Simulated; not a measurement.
All-electron atom: S5+ in [Ne] 3s1. All-electron calculation, non-relativistic Kohn-Sham, exchange-only LDA, spin-polarised, spherical densities, point nucleus; open shells are filled with parallel spins first. Program: a radial shooting solver on a logarithmic mesh with Libxc functionals.

Radial electron density D(r) = 4 pi r^2 rho(r):

```
   r/bohr * D(r) (the largest magnitude, 18.3, reaches the edge; | marks zero)
  0.01006 |      *
  0.01269 |          *
    0.016 |              *
  0.02034 |                     *
  0.02565 |                            *
  0.03235 |                                     *
   0.0408 |                                             *
  0.05145 |                                                   *
  0.06541 |                                                      *
  0.08249 |                                                    *
    0.104 |                                             *
   0.1312 |                                      *
   0.1668 |                                   *
   0.2103 |                                      *
   0.2652 |                                              *
   0.3345 |                                                   *
   0.4218 |                                               *
   0.5363 |                                 *
   0.6763 |                  *
   0.8529 |       *
    1.076 |   *
    1.356 |  *
    1.724 | *
    2.175 |*
    2.743 *
    3.459 *
    4.362 *
```

D(r) has 2 maxima, at r = 0.0659, 0.343 bohr, and minima at 0.165 bohr, inside which lie 2.18 electrons.

Time and hardware: the calculation behind this took 2 s of wall time on one thread (processor not recorded).
